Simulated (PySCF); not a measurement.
Numbering as in the mapped SMILES `[SH:1][c:2]1[cH:3][cH:4][cH:5][c:6]2[c:7]1[CH:8]=[CH:9][SiH2:10]2`. Each H is labelled by its parent atom.

Computed data (PySCF 2.14.0 with density-fitted response routines): geometry from PBE0-D3(BJ)/def2-SVP, GIAO PBE/pcSseg-1 shieldings. Fast rotation and ring inversion assumed for equivalent nuclei, no solvent model, single conformer, relativity neglected.

Shifts are taken against calculated references (same method and geometry level): $^{13}$C, $^{1}$H, $^{29}$Si vs TMS; $^{33}$S vs CS2.

```
  atoms    nucleus  count  δ (ppm)
     S1   $^{33}$S      1       12
     C2   $^{13}$C      1    137.3
     C3   $^{13}$C      1    132.4
     C9   $^{13}$C      1    129.3
     C6   $^{13}$C      1    136.7
  H(C4)    $^{1}$H      1        ?
   Si10  $^{29}$Si      1        ?
  H(C5)    $^{1}$H      1     7.22
H(Si10)    $^{1}$H      2     4.92
     C7   $^{13}$C      1    147.3
  H(C8)    $^{1}$H      1     7.66
  H(C3)    $^{1}$H      1        ?
     C5   $^{13}$C      1        ?
  H(C9)    $^{1}$H      1     6.28
  H(S1)    $^{1}$H      1     3.34
     C4   $^{13}$C      1        ?
     C8   $^{13}$C      1    156.6
```

Problem. Estimate the values marked ?.

Solution. 
- C5: 131.7 ppm, aromatic CH; the aromatic region
- C4: 130.9 ppm, aromatic CH; the aromatic region
- H(C4): 6.92 ppm, hydrogen on an aromatic CH; ring-current deshielding
- H(C3): 6.84 ppm, hydrogen on an aromatic CH; the ring current deshields protons in the ring plane
- Si10: -41.2 ppm, silicon bonded to 2 C, 2 H, in a 5-membered ring

OH and NH positions are those of a molecule without intermolecular hydrogen bonds; in solution they move with solvent, concentration and temperature, and exchange usually removes their couplings. Shifts are as computed. Against solution values, carbons near 30 ppm lie about +2 ppm off and those near 130 ppm about +2 ppm. Of 1211 compounds with measured shifts, 218 miss one by over three times the rms of a fit or turn the order of signals round; such compounds aren't used in these exercises.

Time and hardware: the PBE/pcSseg-1 NMR shielding run behind this (18 atoms in its input) needed 3.5 min of wall time on one thread of Intel Xeon at 2.5 GHz, with a peak memory of 0.84 GiB. The host was shared, so the time is rough.
